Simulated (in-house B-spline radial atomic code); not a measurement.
# RPA and G0W0 on CAM-B3LYP: Cm II (Cm+)

Configuration [Rn] 5f7 7s2, highest spin, mean-field start CAM-B3LYP. Computed with an all-electron radial atomic-structure program (B-spline basis): all electrons, scalar-relativistic (spin-free one-electron X2C), finite nucleus, each spin shell either full or empty, empty states to l = 9 with an (l + 1/2)⁻⁴ tail; G0W0 by contour deformation at full frequency.

Without the two-electron picture change, the correlation of inner shells comes somewhat too large for so heavy an element.

Command:
```bash
python run_gw.py task.json out
```
Settings (radii: box in bohr, nucleus in fm):
```
Z                        96
electrons                95
configuration            [Rn] 5f7 7s2
hamiltonian              x2c
method                   camb3lyp
lmax                     9
rms_radius               5.81532
spin_polarised           True
box_radius               23.78
intervals                69
```

Run time, properties included: 13 s on 1 thread of Intel(R) Xeon(R) Platinum 8488C, on a shared host.

Energies (hartree):

```
                                     term         value
                         mean-field total  -31237.80460
Hartree-Fock functional on these orbitals  -31227.41673
                      direct second order       -9.8921
                    second-order exchange        2.4418
                         SOSEX correction        2.2922
```

Question: What is the RPA correlation energy, and what remains with SOSEX?

Answer: RPA gives -8.684 hartree (-2.49 eV per electron); RPA + SOSEX gives -6.3917, and the second-order doubles -7.4503 hartree (no singles). RPA lacks exchange-type terms and so overcorrelates at short range.

Quasi-particle levels (eV):

```csv
level,occupied,mean field,Σx - vxc,Σc,QP weight,G0W0
7s down,yes,-11.879,0.19,?,?,?
7s up,yes,-12.280,0.14,-1.50,0.937,-13.647
5f up,yes,-19.432,-4.55,1.34,0.858,-22.644
5f down,no,-7.449,8.76,-6.96,0.871,-5.651
```

G0W0 = mean field + (Σx - vxc) + Σc, with Σc (partial-wave tail included) taken at the quasi-particle energy. Only the outer levels were computed. Levels of low weight are left out.

Question: Where does G0W0 put 7s down?

Answer: At -13.204 eV, with Σc = -1.51 eV and a quasi-particle weight of 0.939.
